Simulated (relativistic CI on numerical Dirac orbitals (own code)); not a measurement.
## What each ingredient does to the levels of Lv CVIII

Base calculation: Dirac-Coulomb-Breit CI, KLI orbitals optimised for each configuration, model QED (radiative potential, 1s self-energy scaled to tabulated hydrogen-like ionisation energies up to Z = 110 and extrapolated), unscaled Slater integrals.

CI space (outside the closed core 1s2): 2s²2p⁵, 2s2p⁶, 2s²2p⁴3s, 2s²2p⁴3p, 2s²2p⁴3d, 2p⁶3s, 2s2p⁵3s, 2p⁶3p, 2s²2p⁴4s, 2s²2p⁴4p, 2s²2p³3s², 2p⁶3d, 2s2p⁵3p, 2s²2p⁴4d, 2s²2p⁴4f, 2s²2p³3s3p, 2s2p⁵3d, 2s²2p⁴5s, 2s²2p³3s3d, 2s²2p⁴5p, 2s²2p³3p², 2s²2p⁴5d, 2s²2p⁴5f, 2s²2p⁴5g, 2s²2p³3p3d, 2s²2p³3d², 2s2p⁴3s², 2s2p⁵4s, 2s2p⁴3s3p, 2s2p⁵4p, 2s2p⁵4d, 2s2p⁵4f, 2s2p⁴3s3d, 2s2p⁴3p², 2s2p⁴3p3d, 2s2p⁵5s. Levels of other configurations are missing.

Variants: (1) one mean potential for all configurations. Shifts of the energy above 2s²2p⁵ ²P°3/2, in eV, for the lowest level and the first level of each name with at least 55 % of one term (blank where a level changes its place among those of its configuration and J or its character, or is not in the variant):

```tsv
Level	Base	Δ(1)
2s²2p⁵ ²P°3/2	0.0	0.0
2s²2p⁵ ²P°1/2	13541.4	-0.6
2s2p⁶ ²S1/2	14405.5	+0.2
2s²2p⁴3s ⁴P5/2	19443.4	-6.0
2s²2p⁴3s ²P3/2	19467.1	-6.1
2s²2p⁴3s ²S1/2	19579.4	-6.2
2s²2p⁴3p ²P°1/2	19820.3	-6.1
2s²2p⁴3p ⁴D°7/2	23580.5	-5.3
2s²2p⁴3d ²D3/2	23966.7	-6.7
2s²2p⁴3d ⁴F9/2	24523.8	-6.4
2s²2p⁴3d ²P1/2	24553.2	-6.5
2s²2p⁴4s ⁴P5/2	30312.1	-9.3
2s²2p⁴4s ²P3/2	30319.6	-9.3
2s²2p⁴4s ²S1/2	30443.0	-9.9
2s²2p⁴4p ²P°1/2	30538.4	-9.6
2s²2p⁴4p ⁴D°7/2	31994.2	-8.9
2s²2p⁴4d ²D3/2	32219.3	-10.3
2s²2p⁴4d ⁴F9/2	32388.0	-9.5
2s²2p⁴4d ²P1/2	32398.8	-9.6
2s²2p⁴4f ⁴D°1/2	32437.7	-9.9
2s²2p⁴4f ⁴G°11/2	32566.8	-9.9
2s²2p⁴4f ²D°3/2	32572.7	-9.9
```

At this charge energies of transitions that change n are usually good to better than 1 %, and those within a shell (Δn = 0) to a few per cent.

Ionisation energy from the two ground configurations alone: base 42582.9 eV.

LS names give the leading component of a level, which can be under half, so a name can repeat, a term be missing and a line seem to break the LS rules.

Cost: of two timed runs behind this, the shorter took 4.4 s of wall time and the longer 4.9 s, on one thread (processor not recorded).
